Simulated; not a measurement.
Correlation energies from several functionals, in hartree. Species: Am [Rn] 5f7 7s2; Ra [Rn] 7s2; Cs4+ [Kr] 4d10 5s2 5p3; Mg+ [Ne] 3s1. All-electron calculation, non-relativistic Kohn-Sham, exchange-only LDA, spin-polarised, spherical densities, point nucleus. Program: a radial shooting solver on a logarithmic mesh with Libxc functionals. Every spin shell is full or empty, so the densities are truly spherical. Functionals are evaluated on that one density, not self-consistently.

functional,Am,Ra,Cs4+,Mg+
PW92,-10.013,-9.1798,-5.0559,-0.84045
PZ,-10.017,-9.1910,-5.0528,-0.83730
Wigner,-5.0412,-4.7322,-2.6845,-0.53657
PBE,-5.9678,-5.4232,-2.8067,-0.38090
PW91,-6.3918,-5.8158,-3.0403,-0.41965
TPSS,-5.9657,-5.4216,-2.8070,-0.38234
revTPSS,-6.0141,-5.4697,-2.8374,-0.39276
SCAN,-6.0401,-5.4675,-2.8064,-0.37900

Time and hardware: 4 timed runs behind this took 0.09 to 0.31 s of wall time each, on one thread (processor not recorded).
